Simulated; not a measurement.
Reactions of C2H8OSi, SMILES `CO[SiH2]C`.

Calculated with an electronic-structure code (gas phase, PBE0-D4/def2-TZVP geometries, no zero-point term in ΔE). CBS: MP2 limit from def2 TZ/QZ plus the TZ coupled-cluster correction, frozen cores. This one scheme is used for every species. Functionals use def2-TZVPP. def2 core potentials past Kr. For Br, Ge, Te outer-core shells are correlated without core-valence functions, which leaves a few kJ/mol of doubt a bond. Scalar relativity is left out up to krypton. Each species was taken in one conformer, which may not be the lowest.

```tsv
reaction	B2PLYP (kcal/mol)
`CO[SiH2]C` + `OB(F)[NH][GeH3]` → `CO[SiH2]B(O)F` + `C[NH][GeH3]`	52.0
`CO[SiH2]C` + `[SiH3][Al]1[CH2][SiH2]1` → `C[SiH2][Al]1[CH2][SiH2]1` + `CO[SiH3]`	2.4
`CO[SiH2]C` + `O[SiH2]S` → `CO[SiH2]S[SiH2]O` + CH₄	-19.2
`CO[SiH2]C` + `[OH][GeH3]` → `CO[SiH](C)[GeH3]` + H₂O	3.1
`CO[SiH2]C` + `[AlH2][BH][Al]([Cl])[Br]` → `CO[SiH2][BH][AlH2]` + `[CH3][Al]([Cl])[Br]`	1.9
`CO[SiH2]C` + `[SiH3]C(Cl)Cl` → `C[SiH2]C(Cl)Cl` + `CO[SiH3]`	-0.3
`CO[SiH2]C` + `S[SiH2]S` → `CS[SiH2]S` + `CO[SiH3]`	12.5
`CO[SiH2]C` + `[OH][Ge][SH]` → `C[O][Ge][SH]` + `CO[SiH3]`	24.7
`CO[SiH2]C` + `CSS` → `C[SiH2]SSC` + CH₃OH	8.2
`CO[SiH2]C` + `CC(C)[TeH]` → `CO[SiH](C)C` + `CC[TeH]`	-10.8
```

(1) Give the CCSD(T)/CBS values in the same order. (Estimate.)

Largest T1 diagnostic: 0.015, for `C[O][Ge][SH]`.

Answers

(1) Computed: 52.0, 2.5, -20.7, -0.1, 2.0, -0.4, 12.6, 25.9, 6.1, -10.2 kcal/mol.

Wall-clock times of runs on species here (3 to 15 atoms): PBE0-D4/def2-TZVPP single point (28 runs), 0.2 to 8.5 s each on 2 to 8 threads, plus one NVIDIA H100 GPU for 2 of the runs; CCSD(T)/def2-TZVPP single point (28 runs), 0.3 s to 15 min each on 2 to 8 threads, plus one NVIDIA H100 GPU for 2 of the runs. They ran on various AMD EPYC, Arm Neoverse and Intel Xeon processors (where recorded). Some hosts and some GPUs were shared with other jobs. The program was a development build.
